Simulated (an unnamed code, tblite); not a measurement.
Series GeH3X: gap (eV) at several levels, gas phase, relaxed structures; the unnamed code, xTB through tblite. Core potentials for I in the def2 sets, no spin–orbit coupling. A dash marks a value that wasn't run or was left out as unsound. The structures are stationary points that may keep the symmetry of their start.

```csv
species,state,geometry,GFN1-xTB,GFN2-xTB,PBE-D4/def2-TZVPD,r2SCAN-D4/def2-TZVPD,PBE0-D4/def2-SVP,PBE0-D4/def2-TZVP
GeFH3 (GeH3F),singlet,PBE-D4/def2-TZVP,6.40,7.82,6.86,7.69,9.58,9.47
GeClH3 (GeH3Cl),singlet,PBE-D4/def2-TZVP,6.68,6.97,–,–,8.44,8.38
Ge(CN)H3 (CH3GeN),singlet,r2SCAN-D4/def2-TZVP,5.32,4.82,–,–,9.51,9.41
Ge(SH)H3 (GeH4S),singlet,r2SCAN-D4/def2-TZVP,5.95,5.21,4.99,5.66,7.49,7.32
Ge(NCO)H3 (CH3GeNO),singlet,r2SCAN-D4/def2-SVP,5.58,6.13,6.05,6.79,8.66,8.49
Ge(NH2)H3 (GeNH5),singlet,r2SCAN-D4/def2-TZVP,5.50,7.54,–,–,7.99,7.77
Ge(CCH)H3 (C2H4Ge),singlet,r2SCAN-D4/def2-TZVP,5.86,6.02,6.15,6.66,8.47,8.37
Ge(NCS)H3 (CH3GeNS),singlet,PBE-D4/def2-SVP,3.90,3.94,4.82,5.29,6.97,6.87
GeMeH3 (CH6Ge),singlet,PBE-D4/def2-TZVP,6.14,8.62,7.22,8.17,10.16,9.75
Ge(CF3)H3 (CH3F3Ge),singlet,PBE0-D4/def2-SVP,5.59,7.75,–,–,9.84,9.83
```

Question: Estimate the rows for GeBrH3 (GeH3Br) (singlet, PBE-D4/def2-TZVP geometry); GeIH3 (GeH3I) (singlet, PBE0-D4/def2-TZVP geometry); Ge(OH)H3 (GeOH4) (singlet, PBE-D4/def2-TZVP geometry); Ge(GeH3)H3 (Ge2H6) (singlet, PBE0-D4/def2-TZVP geometry).

Answer: 
```csv
species,state,geometry,GFN1-xTB,GFN2-xTB,PBE-D4/def2-TZVPD,r2SCAN-D4/def2-TZVPD,PBE0-D4/def2-SVP,PBE0-D4/def2-TZVP
GeBrH3 (GeH3Br),singlet,PBE-D4/def2-TZVP,6.52,6.18,5.23,5.89,7.58,7.52
GeIH3 (GeH3I),singlet,PBE0-D4/def2-TZVP,6.45,6.01,4.47,5.05,6.57,6.52
Ge(OH)H3 (GeOH4),singlet,PBE-D4/def2-TZVP,6.44,8.13,5.72,6.58,8.58,8.45
Ge(GeH3)H3 (Ge2H6),singlet,PBE0-D4/def2-TZVP,3.98,6.28,6.37,7.15,8.94,8.58
```

Over the 10 species that have every level, the mean is 5.72 at GFN1-xTB, 6.43 at GFN2-xTB, 5.79 at PBE-D4/def2-TZVPD, 6.49 at r2SCAN-D4/def2-TZVPD, 8.30 at PBE0-D4/def2-SVP, 8.13 at PBE0-D4/def2-TZVP. Orbital gaps grow with the share of exact exchange and aren't one observable across functionals.

Cost: timed runs behind this (inputs of 5 to 8 atoms), on various Arm Neoverse and Intel Xeon processors. Among them: r2SCAN-D4/def2-TZVPD single point in the unnamed code (20 runs, 5 to 8 atoms), 1.4 to 84 s each on 4 threads; r2SCAN-D4/def2-SVP relaxation in the unnamed code (7 atoms), 10 s on 4 threads; PBE-D4/def2-SVP relaxation in the unnamed code (7 atoms), 18 s on 4 threads. The hosts were shared with other jobs. The unnamed code was a development build.
